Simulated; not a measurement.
Reactions of C2H4FNSi, SMILES `C[SiH](F)C#N`.

Program: an electronic-structure code. Geometries: PBE0-D4/def2-TZVP. ΔE: electronic, gas phase. CCSD(T)/CBS is the MP2 limit (def2-TZVPP, def2-QZVPP) plus CCSD(T) − MP2 in def2-TZVPP, frozen cores. This one scheme is used for every species. DFT in def2-TZVPP. Elements past krypton have def2 core potentials. For Ge, Se, Sn outer-core shells are correlated without core-valence functions, which leaves a few kJ/mol of doubt a bond. Scalar relativity is left out up to krypton. One conformer a species, not always the lowest.

| reaction | PBE0-D4 (eV) |
| --- | --- |
| `C[SiH](F)C#N` + `Oc1ccncc1` → `C[SiH](O)F` + `N#Cc1ccncc1` | -1.13 |
| `C[SiH](F)C#N` + `CB(Cl)[SeH]` → `C[Si](C)(F)C#N` + `ClB[SeH]` | -0.06 |
| `C[SiH](F)C#N` + H₂O → `C[SiH](O)F` + `C#N` | -0.68 |
| `C[SiH](F)C#N` + `F[CH]([SiH3])[SnH3]` → `C[SiH2]C#N` + `F[SiH2][CH](F)[SnH3]` | 0.04 |
| `C[SiH](F)C#N` + `C[SiH3]` → `C[SiH2]C#N` + `C[SiH2]F` | -0.01 |
| `C[SiH](F)C#N` + `F[B](Cl)[GeH3]` → `C[SiH](F)[GeH3]` + `N#CB(F)Cl` | -0.11 |
| `C[SiH](F)C#N` + `N[SiH3]` → `C[SiH](F)N[SiH3]` + `C#N` | -0.37 |

(1) Give the CCSD(T)/CBS values in the same order. (Estimate.)

Largest T1 diagnostic: 0.014, for `C#N`.

## Answers

(1) The program gave: -1.20, -0.06, -0.71, 0.03, -0.02, -0.01, -0.41 eV.

Wall times of runs on species here: PBE0-D4/def2-TZVP vibrational analysis (17 runs), 0.8 s to 6.5 min each. They ran on 2 to 4 threads of various AMD EPYC, Arm Neoverse and Intel Xeon processors (where recorded), plus one NVIDIA H100 GPU for one of the runs. Some shared hosts and GPUs; development build.
